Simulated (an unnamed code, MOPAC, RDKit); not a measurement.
System: cyclopentaneselenol, C₅H₁₀Se (charge 0, singlet). SMILES: [SeH]C1CCCC1

Atoms: Se1, C2, C3, C4, C5, C6, H7, H8, H9, H10, H11, H12, H13, H14, H15, H16. Bonds: Se1-C2, Se1-H7, C2-C3, C2-C6, C2-H8, C3-C4, C3-H9, C3-H10, C4-C5, C4-H11, C4-H12, C5-C6, C5-H13, C5-H14, C6-H15, C6-H16.

Bond lengths (Å) and angles (degrees) optimised at UFF with RDKit; PM7 with MOPAC; B3LYP/6-31G* with LANL2DZ past Ar with the unnamed code, each started from the B3LYP-D3(BJ)/def2-TZVP structure (unnamed code) of the last column. A row stands for all coordinates that are equal there; 13 of 38 kinds are shown. 6-31G* holds six Cartesian d functions. No wavenumbers were computed at UFF, so these may be saddle points.

```json
[
 {"coordinate": "Se1-C2", "UFF": "1.953", "PM7": "1.974", "B3LYP/6-31G* with LANL2DZ past Ar": "2.024", "B3LYP-D3(BJ)/def2-TZVP": "1.976"},
 {"coordinate": "Se1-H7", "UFF": "1.537", "PM7": "1.467", "B3LYP/6-31G* with LANL2DZ past Ar": "1.500", "B3LYP-D3(BJ)/def2-TZVP": "1.472"},
 {"coordinate": "C2-C3", "UFF": "1.519", "PM7": "1.526", "B3LYP/6-31G* with LANL2DZ past Ar": "1.531", "B3LYP-D3(BJ)/def2-TZVP": "1.525"},
 {"coordinate": "C2-C6", "UFF": "1.519", "PM7": "1.528", "B3LYP/6-31G* with LANL2DZ past Ar": "1.534", "B3LYP-D3(BJ)/def2-TZVP": "1.530"},
 {"coordinate": "C2-H8", "UFF": "1.112", "PM7": "1.101", "B3LYP/6-31G* with LANL2DZ past Ar": "1.095", "B3LYP-D3(BJ)/def2-TZVP": "1.090"},
 {"coordinate": "C3-C4", "UFF": "1.524", "PM7": "1.542", "B3LYP/6-31G* with LANL2DZ past Ar": "1.547", "B3LYP-D3(BJ)/def2-TZVP": "1.538"},
 {"coordinate": "C3-H9", "UFF": "1.113", "PM7": "1.105", "B3LYP/6-31G* with LANL2DZ past Ar": "1.097", "B3LYP-D3(BJ)/def2-TZVP": "1.093"},
 {"coordinate": "C4-C5", "UFF": "1.529", "PM7": "1.543", "B3LYP/6-31G* with LANL2DZ past Ar": "1.561", "B3LYP-D3(BJ)/def2-TZVP": "1.553"},
 {"coordinate": "Se1-C2-C3", "UFF": "112.0", "PM7": "113.3", "B3LYP/6-31G* with LANL2DZ past Ar": "115.4", "B3LYP-D3(BJ)/def2-TZVP": "115.6"},
 {"coordinate": "Se1-C2-C6", "UFF": "111.8", "PM7": "109.3", "B3LYP/6-31G* with LANL2DZ past Ar": "110.9", "B3LYP-D3(BJ)/def2-TZVP": "110.6"},
 {"coordinate": "C3-C2-C6", "UFF": "104.9", "PM7": "105.8", "B3LYP/6-31G* with LANL2DZ past Ar": "103.6", "B3LYP-D3(BJ)/def2-TZVP": "103.5"},
 {"coordinate": "C2-C3-C4", "UFF": "105.5", "PM7": "105.0", "B3LYP/6-31G* with LANL2DZ past Ar": "103.1", "B3LYP-D3(BJ)/def2-TZVP": "102.9"},
 {"coordinate": "C2-C6-C5", "UFF": "105.4", "PM7": "105.6", "B3LYP/6-31G* with LANL2DZ past Ar": "103.7", "B3LYP-D3(BJ)/def2-TZVP": "104.3"}
]
```

Mean signed difference of all 16 bond lengths from B3LYP-D3(BJ)/def2-TZVP: UFF 0.010 Å, PM7 0.005 Å, B3LYP/6-31G* with LANL2DZ past Ar 0.009 Å.
